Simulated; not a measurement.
Results of a calculation; reference values are marked as such.
Task: Np I, configuration [Rn] 5f2.5 6d1 7s2 7p1.5 (fractional occupations, a model configuration). Level of theory: Dirac Kohn-Sham, PBE, spin-unpolarised, spherical densities, point nucleus; open shells are shared between the two j in proportion to 2j + 1 (a radial shooting solver on a logarithmic mesh with Libxc functionals). Some entries of the table are withheld. Estimate them.

orbital,occ.,eigenvalue (eV),<1/r> (bohr^-1),<r> (bohr)
1s1/2,2,-118949.7,125.5,0.01342
2s1/2,2,-22315.07,31.79,0.05555
2p1/2,2,(1),31.66,0.04493
2p3/2,4,(2),23.07,0.05531
3s1/2,2,-5662.350,11.54,0.1447
3p1/2,2,-5301.732,11.43,0.1359
3p3/2,4,-4367.663,9.158,0.1546
3d3/2,4,-3801.922,9.061,0.1332
3d5/2,6,-3613.704,8.609,0.1387
4s1/2,2,-1461.601,4.946,(3)
4p1/2,2,(4),4.829,0.3125
4p3/2,4,(5),4.049,0.3493
4d3/2,4,-796.4662,3.870,(6)
4d5/2,6,-751.6117,3.712,(7)
4f5/2,6,(8),3.449,0.3448
4f7/2,8,(9),3.389,0.3502
5s1/2,2,-335.8226,2.202,0.6528
5p1/2,2,-272.1808,2.088,0.6783
5p3/2,4,-213.2829,1.800,0.7566
5d3/2,4,-120.2005,1.582,0.8424
5d5/2,6,-111.3722,1.523,0.8696
6s1/2,2,-58.0511,0.9479,1.412
6p1/2,2,-38.8942,(10),1.562
6p3/2,4,-28.3738,(11),1.777
5f5/2,1.07143,-13.6083,1.035,1.273
5f7/2,1.42857,-12.5007,1.012,1.302
7s1/2,2,-6.7869,0.3554,3.560
6d3/2,0.4,-6.7264,0.5021,2.565
6d5/2,0.6,-5.8961,0.4767,2.696
7p1/2,0.5,-3.2157,0.2814,4.455
7p3/2,1,-2.2175,0.2399,5.192

Result: 
(1) 2p1/2 eigenvalue (eV): -21518.45
(2) 2p3/2 eigenvalue (eV): -17476.41
(3) 4s1/2 <r> (bohr): 0.3143
(4) 4p1/2 eigenvalue (eV): -1298.881
(5) 4p3/2 eigenvalue (eV): -1053.991
(6) 4d3/2 <r> (bohr): 0.3456
(7) 4d5/2 <r> (bohr): 0.3566
(8) 4f5/2 eigenvalue (eV): -413.0951
(9) 4f7/2 eigenvalue (eV): -401.2934
(10) 6p1/2 <1/r> (bohr^-1): 0.8475
(11) 6p3/2 <1/r> (bohr^-1): 0.7287

Timing: the run behind this took 0.32 s on one thread (processor not recorded).
